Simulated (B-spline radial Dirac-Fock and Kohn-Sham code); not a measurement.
**K-line shifts caused by a second vacancy in Lr¹⁷⁺**

System: Lr¹⁷⁺, configuration 1s2 2s2 2p6 3s2 3p6 3d10 4s2 4p6 4d10 4f14 5s2 5p6 5d10 5f6 6s2.

These are calculated numbers from a radial finite-basis atomic code; the model is multi-electron Dirac-Fock with separately optimised hole states, Breit and Lamb-shift corrections added in first order. Each two-hole energy is an average over J within one jj subconfiguration, not an observable level; in light atoms, where LS coupling holds, the j-resolved values are not observed lines, and for a K spectator the Kα1 hypersatellite is nearly forbidden. Correlation and solid-state effects are left out.

Lines without a spectator: Kα2 (K-L2) 123854.8 eV, Kα1 (K-L3) 130599.4 eV, Kβ3 (K-M2) 145475.4 eV, Kβ1 (K-M3) 147086.9 eV. Shifts in eV with one spectator hole (a dash: not computed, or left out as unreliable):

```
spectator hole      Kα2      Kα1      Kβ3      Kβ1
        K (1s)  +1739.3  +2029.9  +2304.9  +2375.7
    L2 (2p1/2)   +265.0   +408.4        –   +657.9
    L3 (2p3/2)   +117.8   +159.2   +348.6        –
    M2 (3p1/2)        –    +73.5   +115.0   +139.5
    M3 (3p3/2)   +21.49        –    +68.7    +75.2
    M4 (3d3/2)    +5.22    +4.50        –        –
    M5 (3d5/2)    -1.29    +5.69        –        –
```
